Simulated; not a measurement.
The lawrencium ion Lr10+, 93 electrons, occupied as [Rn] 5f7.

All-electron calculation, non-relativistic Kohn-Sham, PBE, spin-polarised, spherical densities, point nucleus; open shells are filled with parallel spins first (spin-orbit coupling, left out, can overturn this in heavy ions); relativity is left out, which matters for an element this heavy. Program: a radial shooting solver on a logarithmic mesh with Libxc functionals.

Energy parts (hartree):
total: -33531.3744
kinetic: 33525.7537
electron-nucleus: -78934.3339
Hartree: 12394.1083
exchange-correlation: -516.9025

Orbitals (lengths in bohr, moments of r in powers of bohr):
| orbital | occ. | eigenvalue (hartree) | <r^4> |
|---|---|---|---|
| 1s up | 1 | -4674.574 | 2.078e-07 |
| 1s down | 1 | -4674.574 | 2.078e-07 |
| 2s up | 1 | -835.2474 | 0.00003192 |
| 2s down | 1 | -835.2404 | 0.00003192 |
| 2p up | 3 | -811.3918 | 0.00001965 |
| 2p down | 3 | -811.3878 | 0.00001965 |
| 3s up | 1 | -223.5784 | 0.0009901 |
| 3s down | 1 | -223.4998 | 0.0009901 |
| 3p up | 3 | -211.6177 | 0.0008488 |
| 3p down | 3 | -211.5451 | 0.0008487 |
| 3d up | 5 | -189.2620 | 0.0005287 |
| 3d down | 5 | -189.2079 | 0.0005285 |
| 4s up | 1 | -64.76766 | 0.01758 |
| 4s down | 1 | -64.73766 | 0.01754 |
| 4p up | 3 | -59.02290 | 0.01763 |
| 4p down | 3 | -58.99107 | 0.01759 |
| 4d up | 5 | -48.25535 | 0.01722 |
| 4d down | 5 | -48.21776 | 0.01717 |
| 4f up | 7 | -33.18258 | 0.01495 |
| 4f down | 7 | -33.12336 | 0.01489 |
| 5s up | 1 | -19.61676 | 0.2606 |
| 5s down | 1 | -19.39118 | 0.2598 |
| 5p up | 3 | -17.19706 | 0.2974 |
| 5p down | 3 | -16.96832 | 0.2969 |
| 5d up | 5 | -12.84274 | 0.4048 |
| 5d down | 5 | -12.61053 | 0.4068 |
| 5f up | 7 | -7.40506 | 0.8316 |
| 5f down | 0 | -7.18227 | 0.8672 |
| 6s up | 1 | -7.14646 | 3.839 |
| 6s down | 1 | -7.04459 | 3.984 |
| 6p up | 3 | -6.27318 | 4.901 |
| 6p down | 3 | -6.18805 | 5.095 |

The highest occupied level is 6p down at -168.39 eV. The configuration is held as typed, so some empty levels lie below it. Summed over all electrons, <r^2> = 32.57 bohr^2, which gives a Langevin (diamagnetic) susceptibility term of -25.8 x 10^-6 cm^3/mol. Virial ratio -V/T = 2.00017. The electron density at the nucleus is 7.919e+05 e/bohr^3. The spin density at the nucleus is -0.660 e/bohr^3 (1s 0.006, 2s -1.006, 3s -1.764, 4s -0.794, 5s -4.008, 6s 6.906). For comparison, the ionisation energy in NIST's Atomic Spectra Database is 197 eV (theoretical). In exact Kohn-Sham theory the highest level is minus the ionisation energy, but local and semilocal functionals leave it too shallow, through self-interaction and a potential that decays too fast; potentials with the right tail come closer. Spin moment in Bohr magnetons: 7. The density falls to 0.001 e/bohr^3 at r = 2.66 bohr.

Run time: the calculation behind this took 0.25 s on one thread (processor not recorded).
